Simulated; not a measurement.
Relaxation path of Li(OH) (multiplicity 3). Level of theory: r2SCAN/def2-TZVP, unrestricted as run.

```xyz
3

Li    -0.8506    -0.7320    -0.6960
O      0.1297     0.1054     0.0845
H      0.7209     0.6266     0.6116
```
Charge 0, spin multiplicity 3.

Energy above the end point at the optimiser's evaluations (trial steps that it rejected included):

(evaluation, kcal/mol): (1, 19.40); (2, 10.25); (3, 3.09); (4, 2.40); (5, 0.87); (6, 0.49); (7, 0.03); (8, 0.00); (9, 0.00); (10, 0.00)

Distances along the way (Å):

| evaluation | Li1–O2 | O2–H3 |
|---|---|---|
| 1 | 1.51 | 0.95 |
| 2 | 1.61 | 0.97 |
| 4 | 1.97 | 1.01 |
| 6 | 2.01 | 1.00 |
| 8 | 2.02 | 0.99 |
| 10 | 2.02 | 0.99 |

Outcome: the intended bonds are there; minimum (Cs). At this level the state lies 91.9 kcal/mol above the end found at multiplicity 1. <S²> = 2.00.
